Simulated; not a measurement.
Values are calculated unless marked as measured or tabulated.
Valence configurations of the nobelium ion No2+ (all share [Rn]). Code: a radial shooting solver on a logarithmic mesh with Libxc functionals. Model: scalar-relativistic Kohn-Sham, PBE, spin-unpolarised, spherical densities, point nucleus. Energies are relative to 5f14; eigenvalues in eV.

| valence | E (eV) | e(5f) | e(6d) | e(7p) | e(7s) |
|---|---|---|---|---|---|
| 5f14 | 0.000 | -20.928 | - | - | - |
| 5f13.5 6d0.5 | 4.440 | -23.404 | -13.757 | - | - |
| 5f13 7s1 | 7.087 | -27.478 | - | - | -18.048 |
| 5f13 6d1 | 9.718 | -25.901 | -14.545 | - | - |
| 5f13 7p1 | 13.684 | -29.282 | - | -12.479 | - |
| 5f12 7s2 | 19.149 | -34.479 | - | - | -19.850 |
| 5f12 6d1 7p1 | 27.904 | -34.414 | -18.466 | -12.951 | - |
| 5f12 7p2 | 33.947 | -37.959 | - | -14.280 | - |
| 5f11 7s2 7p1 | 44.699 | -43.554 | - | -14.405 | -22.568 |
| 5f11 6d1 7p2 | 52.949 | -43.233 | -22.442 | -14.672 | - |

NIST lists [Rn] 5f14 as the ground configuration; this level of theory agrees among the configurations tried. The energies are those of spherical spin-averaged densities, not of single terms.

Run times: 10 timed runs behind this took 0.21 to 0.24 s of wall time each (median 0.22 s), on one thread (processor not recorded).
